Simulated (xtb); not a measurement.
C10H9NS, SMILES c1ccncc1-c1c(C)ccs1. All values are semi-empirical tight-binding results from xtb (GFN2-xTB unless named), good for trends rather than for accurate numbers. Coordinates come from a GFN2-xTB optimisation. One conformer was computed; it need not be the lowest.

| Property | Result |
|---|---|
| orbital gap | 2.76 eV |
| zero-point energy | 99.9 kcal/mol |
| G − E(el) at 298.15 K (modified RRHO) | 77.1 kcal/mol |
| static polarisability (D4 model) | 134.5 bohr³ |
| solvation energy, GFN2-xTB/ALPB(water) | -2.2 kcal/mol |
| solvation energy, GFN2-xTB/ALPB(hexane) | -8.3 kcal/mol |
